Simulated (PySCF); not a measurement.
PySCF job for C₄H₅BO, SMILES B1(C#C)COC1, HF/def2-TZVP. Geometry optimised at r2SCAN-D4/def2-SVP. The structure was generated by enumeration, and PubChem lists no compound with its InChIKey, so it may never have been made.

```python
import numpy as np
from pyscf import gto, scf, dft, lo
from pyscf.data import radii
from pyscf.prop.polarizability import rks as pol

mol = gto.M(
    atom='''
    C     0.00000000   -0.00000000    2.89688158
    C     0.00000000   -0.00000000    1.67255202
    B     0.00000000   -0.00000000    0.16815965
    C     0.00000000    1.06193510   -1.00145432
    O    -0.00000000    0.00000000   -1.98358411
    C    -0.00000000   -1.06193510   -1.00145432
    H     0.00000000   -0.00000000    3.97275461
    H    -0.89188348    1.71545354   -1.08600740
    H     0.89188347    1.71545354   -1.08600740
    H     0.89188348   -1.71545354   -1.08600740
    H    -0.89188347   -1.71545354   -1.08600740
    ''',
    basis='def2-TZVP',
    charge=0,
    spin=0,
    symmetry=True,
    max_memory=1600,
    verbose=4,
)
mf = scf.RHF(mol).density_fit(auxbasis='def2-universal-jkfit')
mf.conv_tol = 1e-10
mf.max_cycle = 100
mf.kernel()
mf.analyze()

dm = mf.make_rdm1()
dma, dmb = (dm[0], dm[1]) if dm.ndim == 3 else (dm / 2, dm / 2)
S, Zs, sl = mol.intor('int1e_ovlp'), mol.atom_charges(), mol.aoslice_by_atom()[:, 2:]
def atom_sum(d, blocks=sl):
    return np.array([d[p0:p1].sum() for p0, p1 in blocks])
pop = {'Mulliken': (atom_sum(np.diag(dma @ S)), atom_sum(np.diag(dmb @ S)))}
for name, c in (('lowdin', lo.orth_ao(mol, 'lowdin', pre_orth_ao=None)), ('meta_lowdin', lo.orth_ao(mol, 'meta_lowdin'))):
    c = S @ c
    pop[name] = (atom_sum(np.diag(c.T @ dma @ c)), atom_sum(np.diag(c.T @ dmb @ c)))
orbo = mf.mo_coeff[:, mf.mo_occ > 0]
c = S @ lo.vec_lowdin(lo.iao.iao(mol, orbo), S)
ref = lo.iao.reference_mol(mol).aoslice_by_atom()[:, 2:]
pop['IAO'] = (atom_sum(np.diag(c.T @ dma @ c), ref), atom_sum(np.diag(c.T @ dmb @ c), ref))
for name, (a, b) in pop.items():
    print(name, 'charges', (Zs - a - b).round(4), 'spin', (a - b).round(4))
PS, RS = (dma + dmb) @ S, (dma - dmb) @ S
mayer = np.array([[(PS[a:b, c:d] * PS[c:d, a:b].T + RS[a:b, c:d] * RS[c:d, a:b].T).sum() for c, d in sl] for a, b in sl])
c = S @ lo.orth_ao(mol, 'lowdin', pre_orth_ao=None)
wa, wb = c.T @ dma @ c, c.T @ dmb @ c
wiberg = np.array([[2 * (wa[a:b, e:f]**2 + wb[a:b, e:f]**2).sum() for e, f in sl] for a, b in sl])
for i in range(mol.natm):
    for j in range(i):
        if max(mayer[i, j], wiberg[i, j]) > 0.1:
            print(f'bond order {mol.atom_symbol(j)}{j + 1}-{mol.atom_symbol(i)}{i + 1}: Mayer {mayer[i, j]:.3f}, Wiberg (Lowdin) {wiberg[i, j]:.3f}')
# multipoles about the centre of nuclear charge
Zn = np.array([gto.charge(mol.atom_pure_symbol(i)) for i in range(mol.natm)])
O = Zn @ mol.atom_coords() / Zn.sum()
R = mol.atom_coords() - O
with mol.with_common_orig(O):
    r, rr = mol.intor('int1e_r'), mol.intor('int1e_rr').reshape(3, 3, mol.nao, mol.nao)
dip = (Zs @ R - np.einsum('xij,ij->x', r, dma + dmb)) * 2.541746473
q2 = np.einsum('a,ax,ay->xy', Zs, R, R) - np.einsum('xyij,ij->xy', rr, dma + dmb)
quad = (1.5 * q2 - 0.5 * np.trace(q2) * np.eye(3)) * 1.3450342
print('dipole / D', dip.round(4), 'traceless quadrupole (Buckingham) / D A', quad.round(4))
# charges fitted to the electrostatic potential on shells of 1.4 to 2.0 van der Waals radii
rv = radii.VDW[Zn]
leb = dft.LebedevGrid.MakeAngularGrid(50)[:, :3]
pts = np.vstack([p for s in (1.4, 1.6, 1.8, 2.0) for i in range(mol.natm) for p in [mol.atom_coord(i) + s * rv[i] * leb]
                 for p in [p[(np.linalg.norm(p[:, None] - mol.atom_coords(), axis=2) >= s * rv - 1e-6).all(1)]]])
A = 1 / np.linalg.norm(pts[:, None] - mol.atom_coords(), axis=2)
V = A @ Zs - np.hstack([np.einsum('gij,ij->g', mol.intor('int1e_grids', grids=p), dma + dmb) for p in np.array_split(pts, 40)])
n = mol.natm
esp = np.linalg.solve(np.block([[A.T @ A, np.ones((n, 1))], [np.ones((1, n)), np.zeros((1, 1))]]), np.r_[A.T @ V, mol.charge])[:n]
print('ESP charges', esp.round(4))
p = pol.Polarizability(mf)
p.max_cycle_cphf = 60
try:
    alpha = p.polarizability()
except RuntimeError as err:
    print('polarisability failed:', err)
```

Program output:

```
PySCF version 2.14.0

[INPUT] verbose = 4
[INPUT] num. atoms = 11
[INPUT] num. electrons = 42
[INPUT] charge = 0
[INPUT] spin (= nelec alpha-beta = 2S) = 0
[INPUT] symmetry True subgroup None
[INPUT] Mole.unit = angstrom
[INPUT] Symbol           X                Y                Z      unit          X                Y                Z       unit  Magmom
[INPUT]  1 C      0.000000000000   0.000000000000   2.896881580000 AA    0.000000000000   0.000000000000   5.474312801497 Bohr   0.0
[INPUT]  2 C      0.000000000000   0.000000000000   1.672552020000 AA    0.000000000000   0.000000000000   3.160665246888 Bohr   0.0
[INPUT]  3 B      0.000000000000   0.000000000000   0.168159650000 AA    0.000000000000   0.000000000000   0.317775683703 Bohr   0.0
[INPUT]  4 C      0.000000000000   1.061935100000  -1.001454320000 AA    0.000000000000   2.006766501063  -1.892474391063 Bohr   0.0
[INPUT]  5 O      0.000000000000   0.000000000000  -1.983584110000 AA    0.000000000000   0.000000000000  -3.748430712939 Bohr   0.0
[INPUT]  6 C      0.000000000000  -1.061935100000  -1.001454320000 AA    0.000000000000  -2.006766501063  -1.892474391063 Bohr   0.0
[INPUT]  7 H      0.000000000000   0.000000000000   3.972754610000 AA    0.000000000000   0.000000000000   7.507418173003 Bohr   0.0
[INPUT]  8 H     -0.891883480000   1.715453540000  -1.086007400000 AA   -1.685415512224   3.241737370016  -2.052256555251 Bohr   0.0
[INPUT]  9 H      0.891883470000   1.715453540000  -1.086007400000 AA    1.685415493327   3.241737370016  -2.052256555251 Bohr   0.0
[INPUT] 10 H      0.891883480000  -1.715453540000  -1.086007400000 AA    1.685415512224  -3.241737370016  -2.052256555251 Bohr   0.0
[INPUT] 11 H     -0.891883470000  -1.715453540000  -1.086007400000 AA   -1.685415493327  -3.241737370016  -2.052256555251 Bohr   0.0

nuclear repulsion = 184.312628432008
point group symmetry = C2v
symmetry origin: [0.00000000e+00 0.00000000e+00 6.29908741e-09]
symmetry axis x: [1.00000000e+00 1.55091866e-09 6.21570494e-19]
symmetry axis y: [ 1.55091866e-09 -1.00000000e+00  5.07668535e-18]
symmetry axis z: [-6.21570502e-19  5.07668535e-18  1.00000000e+00]
num. orbitals of irrep A1 = 87
num. orbitals of irrep A2 = 28
num. orbitals of irrep B1 = 45
num. orbitals of irrep B2 = 56
number of shells = 86
number of NR pGTOs = 316
number of NR cGTOs = 216
basis = def2-TZVP
ecp = {}


******** <class 'pyscf.df.df_jk.DFSymAdaptedRHF'> ********
method = DFSymAdaptedRHF
initial guess = minao
damping factor = 0
level_shift factor = 0
DIIS = <class 'pyscf.scf.diis.CDIIS'>
diis_start_cycle = 1
diis_space = 8
diis_damp = 0
SCF conv_tol = 1e-10
SCF conv_tol_grad = None
SCF max_cycles = 100
direct_scf = False
Freeze 0 electrons in irreps []
    42 free electrons in irreps A1 A2 B1 B2
Set gradient conv threshold to 1e-05
Initial guess from minao.
******** <class 'pyscf.df.df.DF'> ********
auxbasis = def2-universal-jkfit
init E= -255.05091803792
HOMO (B2) = -0.245643894622635  LUMO (B1) = -0.0226985359580133  gap/eV = 6.06665
cycle= 1 E= -253.807997557533  delta_E= 1.24  |g|= 0.607  |ddm|= 2.79
HOMO (B1) = -0.357783703219308  LUMO (B1) = 0.0259283752441164  gap/eV = 10.44134
cycle= 2 E= -253.890557197889  delta_E= -0.0826  |g|= 0.353  |ddm|= 0.674
HOMO (B2) = -0.393740379082463  LUMO (B1) = 0.0504853699360097  gap/eV = 12.08800
cycle= 3 E= -253.913113542348  delta_E= -0.0226  |g|= 0.0817  |ddm|= 0.244
HOMO (B2) = -0.39135499661683  LUMO (B1) = 0.0582546282536277  gap/eV = 12.23450
cycle= 4 E= -253.915231155508  delta_E= -0.00212  |g|= 0.0155  |ddm|= 0.119
HOMO (B2) = -0.39396875340422  LUMO (B1) = 0.0569468069547426  gap/eV = 12.27004
cycle= 5 E= -253.915334426138  delta_E= -0.000103  |g|= 0.00562  |ddm|= 0.0277
HOMO (B2) = -0.394024397200699  LUMO (B1) = 0.0570974340562297  gap/eV = 12.27565
cycle= 6 E= -253.915354247062  delta_E= -1.98e-05  |g|= 0.00245  |ddm|= 0.00912
HOMO (B2) = -0.393904306304087  LUMO (B1) = 0.057451120346414  gap/eV = 12.28201
cycle= 7 E= -253.915361020531  delta_E= -6.77e-06  |g|= 0.00152  |ddm|= 0.00429
HOMO (B2) = -0.393992465770634  LUMO (B1) = 0.0574467205865434  gap/eV = 12.28429
cycle= 8 E= -253.91536387999  delta_E= -2.86e-06  |g|= 0.000798  |ddm|= 0.0026
HOMO (B2) = -0.394072776785713  LUMO (B1) = 0.0574753568504506  gap/eV = 12.28725
cycle= 9 E= -253.91536513033  delta_E= -1.25e-06  |g|= 0.000279  |ddm|= 0.0021
HOMO (B2) = -0.394057157671369  LUMO (B1) = 0.0575100942398924  gap/eV = 12.28777
cycle= 10 E= -253.915365280341  delta_E= -1.5e-07  |g|= 8.54e-05  |ddm|= 0.000857
HOMO (B2) = -0.394081139236654  LUMO (B1) = 0.0575029091896863  gap/eV = 12.28823
cycle= 11 E= -253.915365288085  delta_E= -7.74e-09  |g|= 1.54e-05  |ddm|= 0.000228
HOMO (B2) = -0.394082582638134  LUMO (B1) = 0.0575020232120974  gap/eV = 12.28824
cycle= 12 E= -253.915365288244  delta_E= -1.59e-10  |g|= 3.65e-06  |ddm|= 3.75e-05
HOMO (B2) = -0.394082891274103  LUMO (B1) = 0.0575025641540619  gap/eV = 12.28827
[...]
pop of  1 C 4f-2          0.00000
pop of  1 C 4f-1          0.00035
pop of  1 C 4f+0          0.00248
pop of  1 C 4f+1          0.00047
pop of  1 C 4f+2          0.00002
pop of  1 C 4f+3          0.00000
pop of  2 B 1s            1.99993
pop of  2 B 2s            0.79833
pop of  2 B 3s            0.00491
pop of  2 B 4s            0.00037
pop of  2 B 5s            0.00107
pop of  2 B 2px           0.18121
pop of  2 B 2py           0.85777
pop of  2 B 2pz           0.86230
pop of  2 B 3px           0.00154
pop of  2 B 3py           0.00626
pop of  2 B 3pz           0.00585
pop of  2 B 4px           0.00019
pop of  2 B 4py           0.00030
pop of  2 B 4pz           0.00196
pop of  2 B 3dxy          0.00016
pop of  2 B 3dyz          0.00243
pop of  2 B 3dz^2         0.00195
pop of  2 B 3dxz          0.00037
pop of  2 B 3dx2-y2       0.00197
pop of  2 B 4dxy          0.00004
pop of  2 B 4dyz          0.00047
pop of  2 B 4dz^2         0.00057
pop of  2 B 4dxz          0.00022
pop of  2 B 4dx2-y2       0.00035
pop of  2 B 4f-3          0.00011
pop of  2 B 4f-2          0.00005
pop of  2 B 4f-1          0.00035
pop of  2 B 4f+0          0.00149
pop of  2 B 4f+1          0.00022
pop of  2 B 4f+2          0.00055
pop of  2 B 4f+3          0.00014
pop of  3 C 1s            1.99999
pop of  3 C 2s            1.00519
pop of  3 C 3s            0.00309
pop of  3 C 4s            0.00140
pop of  3 C 5s            0.00006
pop of  3 C 2px           1.10356
pop of  3 C 2py           0.96454
pop of  3 C 2pz           0.94520
pop of  3 C 3px           0.00248
pop of  3 C 3py           0.00406
pop of  3 C 3pz           0.00372
pop of  3 C 4px           0.00083
pop of  3 C 4py           0.00061
pop of  3 C 4pz           0.00048
pop of  3 C 3dxy          0.00328
pop of  3 C 3dyz          0.00379
pop of  3 C 3dz^2         0.00292
pop of  3 C 3dxz          0.00167
pop of  3 C 3dx2-y2       0.00280
pop of  3 C 4dxy          0.00036
pop of  3 C 4dyz          0.00037
pop of  3 C 4dz^2         0.00045
pop of  3 C 4dxz          0.00018
pop of  3 C 4dx2-y2       0.00016
pop of  3 C 4f-3          0.00108
pop of  3 C 4f-2          0.00009
pop of  3 C 4f-1          0.00100
pop of  3 C 4f+0          0.00006
pop of  3 C 4f+1          0.00002
pop of  3 C 4f+2          0.00004
pop of  3 C 4f+3          0.00023
pop of  4 O 1s            1.99999
pop of  4 O 2s            1.66986
pop of  4 O 3s            0.00382
pop of  4 O 4s            0.00076
pop of  4 O 5s            0.00003
pop of  4 O 2px           1.92679
pop of  4 O 2py           1.26371
pop of  4 O 2pz           1.58954
pop of  4 O 3px           0.00733
pop of  4 O 3py           0.00366
pop of  4 O 3pz           0.00330
pop of  4 O 4px           0.00124
pop of  4 O 4py           0.00064
pop of  4 O 4pz           0.00126
pop of  4 O 3dxy          0.00002
pop of  4 O 3dyz          0.00529
pop of  4 O 3dz^2         0.00278
pop of  4 O 3dxz          0.00209
pop of  4 O 3dx2-y2       0.00111
pop of  4 O 4dxy          0.00006
pop of  4 O 4dyz          0.00010
pop of  4 O 4dz^2         0.00020
pop of  4 O 4dxz          0.00012
pop of  4 O 4dx2-y2       0.00016
pop of  4 O 4f-3          0.00010
pop of  4 O 4f-2          0.00000
pop of  4 O 4f-1          0.00001
pop of  4 O 4f+0          0.00003
pop of  4 O 4f+1          0.00003
pop of  4 O 4f+2          0.00029
pop of  4 O 4f+3          0.00008
pop of  5 C 1s            1.99999
pop of  5 C 2s            1.00519
pop of  5 C 3s            0.00309
pop of  5 C 4s            0.00140
pop of  5 C 5s            0.00006
pop of  5 C 2px           1.10356
pop of  5 C 2py           0.96454
pop of  5 C 2pz           0.94520
pop of  5 C 3px           0.00248
pop of  5 C 3py           0.00406
pop of  5 C 3pz           0.00372
pop of  5 C 4px           0.00083
pop of  5 C 4py           0.00061
pop of  5 C 4pz           0.00048
pop of  5 C 3dxy          0.00328
pop of  5 C 3dyz          0.00379
pop of  5 C 3dz^2         0.00292
pop of  5 C 3dxz          0.00167
pop of  5 C 3dx2-y2       0.00280
pop of  5 C 4dxy          0.00036
pop of  5 C 4dyz          0.00037
pop of  5 C 4dz^2         0.00045
pop of  5 C 4dxz          0.00018
pop of  5 C 4dx2-y2       0.00016
pop of  5 C 4f-3          0.00108
pop of  5 C 4f-2          0.00009
pop of  5 C 4f-1          0.00100
pop of  5 C 4f+0          0.00006
pop of  5 C 4f+1          0.00002
pop of  5 C 4f+2          0.00004
pop of  5 C 4f+3          0.00023
pop of  6 H 1s            0.80465
pop of  6 H 2s            0.00877
pop of  6 H 3s            0.00356
pop of  6 H 2px           0.00002
pop of  6 H 2py           0.00006
pop of  6 H 2pz           0.00164
pop of  7 H 1s            0.88828
pop of  7 H 2s            0.00495
pop of  7 H 3s            0.00192
pop of  7 H 2px           0.00091
pop of  7 H 2py           0.00057
pop of  7 H 2pz           0.00016
pop of  8 H 1s            0.88828
pop of  8 H 2s            0.00495
pop of  8 H 3s            0.00192
pop of  8 H 2px           0.00091
pop of  8 H 2py           0.00057
pop of  8 H 2pz           0.00016
pop of  9 H 1s            0.88828
pop of  9 H 2s            0.00495
pop of  9 H 3s            0.00192
pop of  9 H 2px           0.00091
pop of  9 H 2py           0.00057
pop of  9 H 2pz           0.00016
pop of  10 H 1s           0.88828
pop of  10 H 2s           0.00495
pop of  10 H 3s           0.00192
pop of  10 H 2px          0.00091
pop of  10 H 2py          0.00057
pop of  10 H 2pz          0.00016
 [note: PySCF takes these on meta-Lowdin orbitals]
 ** Mulliken atomic charges  **
charge of    0C =     -0.12552
charge of    1C =     -0.14336
charge of    2B =      0.26659
charge of    3C =     -0.05373
charge of    4O =     -0.48440
charge of    5C =     -0.05373
charge of    6H =      0.18130
charge of    7H =      0.10321
charge of    8H =      0.10321
charge of    9H =      0.10321
charge of   10H =      0.10321
Dipole moment(X, Y, Z, Debye): -0.00000,  0.00000,  2.89866
Mulliken charges [-0.1758 -0.1849  0.3034 -0.0737 -0.4245 -0.0737  0.2133  0.104   0.104
  0.104   0.104 ] spin [0. 0. 0. 0. 0. 0. 0. 0. 0. 0. 0.]
lowdin charges [-0.0176 -0.0149 -0.3454 -0.1909  0.0859 -0.1909  0.135   0.1347  0.1347
  0.1347  0.1347] spin [0. 0. 0. 0. 0. 0. 0. 0. 0. 0. 0.]
meta_lowdin charges [-0.1255 -0.1434  0.2666 -0.0537 -0.4844 -0.0537  0.1813  0.1032  0.1032
  0.1032  0.1032] spin [0. 0. 0. 0. 0. 0. 0. 0. 0. 0. 0.]
IAO charges [-0.1523 -0.1732  0.3527 -0.1372 -0.4917 -0.1372  0.2114  0.1319  0.1319
  0.1319  0.1319] spin [0. 0. 0. 0. 0. 0. 0. 0. 0. 0. 0.]
bond order C1-C2: Mayer 2.803, Wiberg (Lowdin) 2.847
bond order C1-B3: Mayer 0.095, Wiberg (Lowdin) 0.413
bond order C2-B3: Mayer 1.159, Wiberg (Lowdin) 1.259
bond order C2-C4: Mayer 0.002, Wiberg (Lowdin) 0.103
bond order B3-C4: Mayer 1.018, Wiberg (Lowdin) 1.159
bond order B3-O5: Mayer -0.023, Wiberg (Lowdin) 0.289
bond order C4-O5: Mayer 0.935, Wiberg (Lowdin) 1.349
bond order C2-C6: Mayer 0.002, Wiberg (Lowdin) 0.103
bond order B3-C6: Mayer 1.018, Wiberg (Lowdin) 1.159
bond order C4-C6: Mayer -0.004, Wiberg (Lowdin) 0.312
bond order O5-C6: Mayer 0.935, Wiberg (Lowdin) 1.349
bond order C1-H7: Mayer 0.931, Wiberg (Lowdin) 0.917
bond order C2-H7: Mayer 0.031, Wiberg (Lowdin) 0.113
bond order B3-H8: Mayer 0.028, Wiberg (Lowdin) 0.105
bond order C4-H8: Mayer 0.947, Wiberg (Lowdin) 0.860
bond order B3-H9: Mayer 0.028, Wiberg (Lowdin) 0.105
bond order C4-H9: Mayer 0.947, Wiberg (Lowdin) 0.860
bond order B3-H10: Mayer 0.028, Wiberg (Lowdin) 0.105
bond order C6-H10: Mayer 0.947, Wiberg (Lowdin) 0.860
bond order B3-H11: Mayer 0.028, Wiberg (Lowdin) 0.105
bond order C6-H11: Mayer 0.947, Wiberg (Lowdin) 0.860
dipole / D [ 0.     -0.      2.8987] traceless quadrupole (Buckingham) / D A [[-0.5835 -0.     -0.    ]
 [-0.      0.5763  0.    ]
 [-0.      0.      0.0072]]
ESP charges [-0.0823 -0.6345  0.7789 -0.1324 -0.3796 -0.1324  0.2727  0.0774  0.0774
  0.0774  0.0774]
Isotropic polarizability 57.9018122454
Polarizability anisotropy 33.708927436
```

The calculation finished and met its thresholds.
